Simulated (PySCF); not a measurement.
Isomers of C4H5FO2.

All values: PBE0/pcSseg-1 (PySCF) at GFN2-xTB geometries, gas phase, one conformer each.

(1) Rank by HOMO–LUMO gap, highest first.
A. `[CH3:1][C:2](=[C:3]=[O:4])[O:5][CH2:6][F:7]` with C1–C2–O5–C6 180°, C2–O5–C6–F7 180°
B. `[O:1]=[C:2]1[CH2:3][O:4][C@@H:5]([F:6])[CH2:7]1` with O1–C2–C3–O4 -172°, C2–C3–O4–C5 -25°, C3–O4–C5–F6 -87°, O4–C5–C7–C2 -24°
C. `[O:1]=[C:2]1[CH2:3][O:4][CH2:5][C@@H:6]1[F:7]` with O1–C2–C3–O4 171°, C2–C3–O4–C5 29°, C3–O4–C5–C6 -36°, O4–C5–C6–F7 148°

(2) Rank by LUMO energy, lowest first.
A. `[O:1]=[C:2]1[CH2:3][O:4][C@@H:5]([F:6])[CH2:7]1` with O1–C2–C3–O4 -172°, C2–C3–O4–C5 -25°, C3–O4–C5–F6 -87°, O4–C5–C7–C2 -24°
B. `[O:1]=[C:2]1[CH2:3][O:4][CH2:5][C@@H:6]1[F:7]` with O1–C2–C3–O4 171°, C2–C3–O4–C5 29°, C3–O4–C5–C6 -36°, O4–C5–C6–F7 148°
C. `[CH3:1][C:2](=[C:3]=[O:4])[O:5][CH2:6][F:7]` with C1–C2–O5–C6 180°, C2–O5–C6–F7 180°

## Answers

(1) B (6.59 eV), C (6.11 eV), A (4.56 eV).

(2) C (-1.77 eV), B (-1.41 eV), A (-1.07 eV).

All values together:

```tsv
SMILES	μ (D)	HOMO (eV)	LUMO (eV)	lowest IAO charge (e)	highest IAO charge (e)	lowest Hirshfeld charge (e)	highest Hirshfeld charge (e)
O=C1CO[C@@H](F)C1	1.63	-7.67	-1.07	-0.385 (O)	+0.385 (C)	-0.228 (O)	+0.171 (C)
CC(=C=O)OCF	1.31	-6.33	-1.77	-0.408 (C)	+0.338 (C)	-0.161 (O)	+0.153 (C)
CO/C=C\C(=O)F	6.28	-7.53	-1.43	-0.408 (O)	+0.597 (C)	-0.249 (O)	+0.211 (C)
O=C1COC[C@@H]1F	2.12	-7.52	-1.41	-0.394 (O)	+0.364 (C)	-0.215 (O)	+0.160 (C)
```

Conformers: `[O:1]=[C:2]1[CH2:3][O:4][C@@H:5]([F:6])[CH2:7]1` with O1–C2–C3–O4 -172°, C2–C3–O4–C5 -25°, C3–O4–C5–F6 -87°, O4–C5–C7–C2 -24°; `[CH3:1][C:2](=[C:3]=[O:4])[O:5][CH2:6][F:7]` with C1–C2–O5–C6 180°, C2–O5–C6–F7 180°; `[CH3:1][O:2]/[CH:3]=[CH:4]\[C:5](=[O:6])[F:7]` with C1–O2–C3–C4 180°, C3–C4–C5–O6 180°; `[O:1]=[C:2]1[CH2:3][O:4][CH2:5][C@@H:6]1[F:7]` with O1–C2–C3–O4 171°, C2–C3–O4–C5 29°, C3–O4–C5–C6 -36°, O4–C5–C6–F7 148°.

Time and hardware: 4 timed runs behind this (PBE0/pcSseg-1 NMR shielding; inputs of 12 atoms) took 7 to 14 s of wall time each, on one thread of various AMD EPYC and Arm Neoverse processors. The hosts were shared with other jobs, which can slow a run.
